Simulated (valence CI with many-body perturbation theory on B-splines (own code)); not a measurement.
**Energy levels of Mc**

Computed by valence CI with perturbative core correlation (CI+MBPT): five valence electrons over a frozen Dirac-Fock core [Rn] 5f14 6d10, a basis of 9 s, 9 p, 8 d, 6 f, 3 g, 1 h functions for each j, with the one-electron correlation potential Σ1, the two-electron term Σ2, the three-electron term Σ3, Breit, model QED; selected CI, second order for the rest, scaled by the run's own slope (own B-spline code, finite nucleus).

Mean errors against measured p-block spectra of neutral and singly charged atoms are about 60 cm⁻¹ for light ones, 150 cm⁻¹ for heavy ones and 200 to 350 for 6p and 7p shells, the worst levels three or four times that.

Levels 1 to 15 of 15, with energies above the lowest level, (7s^2 7p1/2^2 7p3/2) J=3/2. "Leading %" is the weight of the configuration and term that name the level; weights of strongly mixed levels are sums over their largest components and can fall short, so below about 35 % the name and the second component can differ from the true leading terms, or belong to a minority configuration. In the jj column 3d3/2^4 stands for four electrons in 3d with j = 3/2. Lifetimes count E1, E2, E3, M1 and M2 decay at the calculated energies, and are blank where another channel may lead or the interval is too uncertain; long ones can be off by a factor of two.

```csv
No.,Configuration,Term,J,E (cm⁻¹),Leading %,g,Lifetime,Leading jj
1,7s2 7p3,2P°,3/2,0.0,44,1.383,,7s^2 7p1/2^2 7p3/2 (97 %)
2,7s2 7p2 8s,4P,1/2,16751,48,2.030,14.9 ns,7s^2 7p1/2^2 8s (96 %)
3,7s2 7p2 8p,2P°,1/2,25022,43,0.666,57.1 ns,7s^2 7p1/2^2 8p1/2 (97 %)
4,7s2 7p2 8p,2P°,3/2,28638,31,1.339,27.5 ns,7s^2 7p1/2^2 8p3/2 (96 %)
5,7s2 7p2 7d,2D,3/2,29613,39,0.798,31.8 ns,7s^2 7p1/2^2 7d3/2 (97 %)
6,7s2 7p2 7d,2D,5/2,30084,32,1.201,6.70 ns,7s^2 7p1/2^2 7d5/2 (96 %)
7,7s2 7p2 9s,4P,1/2,30973,46,2.007,47.9 ns,7s^2 7p1/2^2 9s (96 %)
8,7s2 7p2 9p,2P°,1/2,33643,43,0.666,213 ns,7s^2 7p1/2^2 9p1/2 (97 %)
9,7s2 7p2 9p,2P°,3/2,34943,31,1.339,68.4 ns,7s^2 7p1/2^2 9p3/2 (96 %)
10,7s2 7p2 8d,2D,3/2,35503,39,0.799,66.5 ns,7s^2 7p1/2^2 8d3/2 (97 %)
11,7s2 7p2 8d,2D,5/2,35730,32,1.201,13.0 ns,7s^2 7p1/2^2 8d5/2 (96 %)
12,6f 7s2 7p2,2F°,7/2,35847,33,1.143,66.4 ns,6f7/2 7s^2 7p1/2^2 (97 %)
13,6f 7s2 7p2,2F°,5/2,35849,38,0.857,62.4 ns,6f5/2 7s^2 7p1/2^2 (97 %)
14,7s2 7p2 10s,4P,1/2,36035,46,2.004,131 ns,7s^2 7p1/2^2 10s (97 %)
15,7s2 7p2 10p,2P°,1/2,37257,43,0.666,570 ns,7s^2 7p1/2^2 10p1/2 (97 %)
```

The ionisation energy to 7s2 7p2 3P_0 of the next ion comes out as 5.3007 eV. All 15 levels together are meant to be complete up to 37463 cm⁻¹.

Cost: the run behind this needed 3 min of wall time on one thread of Arm Neoverse V2. The host was shared with other jobs, which can slow a run.
